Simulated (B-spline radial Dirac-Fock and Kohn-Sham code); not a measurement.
# Core-hole lifetimes of Po⁶⁺

System: the Po⁶⁺ ion, [Xe] 4f14 5d10.

Input file task.json (cfg lists n, l and occupation; rrms is the nuclear radius in fm):

```json
{"items": [{
  "Z": 84,
  "q": 6,
  "cfg": [[1, 0, 2], [2, 0, 2], [2, 1, 6], [3, 0, 2], [3, 1, 6], [3, 2, 10], [4, 0, 2], [4, 1, 6], [4, 2, 10], [4, 3, 14], [5, 0, 2], [5, 1, 6], [5, 2, 10]],
  "A": 209,
  "rrms": 5.5628,
  "do": ["binding", "quiet", "decay"],
  "holes": ["K", "L1", "L2", "L3", "M1", "M2", "M3", "M4", "M5", "N1", "N2", "N3", "N4", "N5", "N6", "N7"]
}]}
```

Command: `python xray_run.py task.json out`

These are calculated numbers from an atomic code on a B-spline grid; the model is independent-particle rates on relativistic LDA orbitals of the hole state (multipoles up to L = 3, Coulomb Auger matrix elements, transition energies from Dirac-Fock).

Partial widths are in eV. Coster-Kronig decay leaves a hole in the same principal shell; its rates are the weakest part of the model, often 1.5 to 2.5 times too large and more for N holes. Holes without an open Auger channel, or with an unreliable SCF state, are not listed.

| hole | radiative | Auger | Coster-Kronig | total | fluorescence yield | lifetime (fs) |
| --- | --- | --- | --- | --- | --- | --- |
| K | 62.7 | 1.80 | 0 | 64.5 | 0.972 | 0.0102 |
| L1 | 1.54 | 2.10 | 11.1 | 14.8 | 0.104 | 0.0446 |
| L2 | 2.67 | 3.00 | 0.787 | 6.46 | 0.414 | 0.102 |
| L3 | 2.32 | 4.13 | 0 | 6.45 | 0.360 | 0.102 |
| M1 | 0.0636 | 1.36 | 17.4 | 18.8 | ? | ? |
| M2 | 0.0715 | 1.48 | 11.7 | 13.2 | 0.00540 | 0.0497 |
| M3 | 0.0775 | 1.93 | 8.18 | 10.2 | 0.00760 | 0.0646 |
| M4 | 0.0968 | 2.64 | 0 | 2.74 | 0.0354 | 0.241 |
| M5 | 0.0907 | 2.79 | 0 | 2.88 | 0.0315 | 0.228 |
| N1 | 0.00275 | 0.253 | 10.9 | 11.1 | 0.000248 | 0.0593 |
| N2 | 0.00400 | 0.277 | 12.5 | 12.8 | 0.000312 | 0.0514 |
| N3 | 0.00267 | 0.309 | 7.14 | 7.45 | 0.000358 | 0.0884 |
| N4 | 0.00244 | 0.440 | 6.58 | 7.02 | 0.000348 | 0.0938 |
| N5 | 0.00202 | 0.498 | 5.33 | 5.83 | 0.000347 | 0.113 |
| N6 | 3.57e-05 | 0.104 | 0 | 0.104 | 0.000343 | 6.32 |
| N7 | 3.29e-05 | 0.0969 | 0 | 0.0970 | 0.000340 | 6.79 |

Question: What are the fluorescence yield and the lifetime of the M1 hole?

Answer: The yield is the radiative width over the total, 0.00338, and the lifetime is ħ/Γ = 0.0350 fs.
